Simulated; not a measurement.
Reaction (formal loss of a carbene): `CCS[SiH2]C` → `CCS[SiH3]` + `[CH2]` (triplet)

Isolated molecules relaxed with PBE0-D4/def2-TZVP; ΔE leaves out vibrations. CBS: MP2 limit from def2 TZ/QZ plus the TZ coupled-cluster correction, frozen cores. This one scheme is used for every species. Triplets are unrestricted, without spin–orbit coupling. Each species was taken in one conformer, which may not be the lowest.

| level | ΔE (kJ/mol) |
| --- | --- |
| CCSD/def2-TZVPP | 456.7 |
| HF/def2-QZVPP | 327.3 |

Problem. What does CCSD(T)/CBS give? (Best estimate.)

Solution. Computed: +481.5 kJ/mol. The listed levels differ from it by -24.8, -154.2 kJ/mol.

Largest T1 diagnostic among the species: 0.011.

From PBE to PBE0 (25 % exact exchange), in def2-TZVPP and without D4, ΔE moves by −7.2 kJ/mol. The D4 term adds +12.5 kJ/mol with B3LYP and +6.9 kJ/mol with PBE0; it sums over pairs of atoms, weighted by their polarisabilities, and B3LYP, whose exchange is more repulsive, gets the larger term. In def2-TZVPP, CCSD(T) changes the Hartree–Fock value by +141.3 kJ/mol (the triples alone add +11.8 kJ/mol) and MP2 changes it by +156.6 kJ/mol.

B3LYP here is the variant with VWN-RPA as its local correlation; programs differ in this.

CCSD(T)/CBS has its own doubt, a few kJ/mol and more with outer-core shells, so smaller differences from it don't rank the levels.

Wall times of runs on species here (3 to 15 atoms): PBE0-D4/def2-TZVPP single point (3 runs), 0.5 to 7.5 s each on 2 threads, plus one NVIDIA H100 GPU for one of the runs; PBE0-D4/def2-TZVP vibrational analysis (2 runs), 1.9 s to 6.6 min each on 2 threads. The processor was AMD EPYC 7R13 (where recorded). Some hosts and some GPUs were shared with other jobs. The program was a development build.
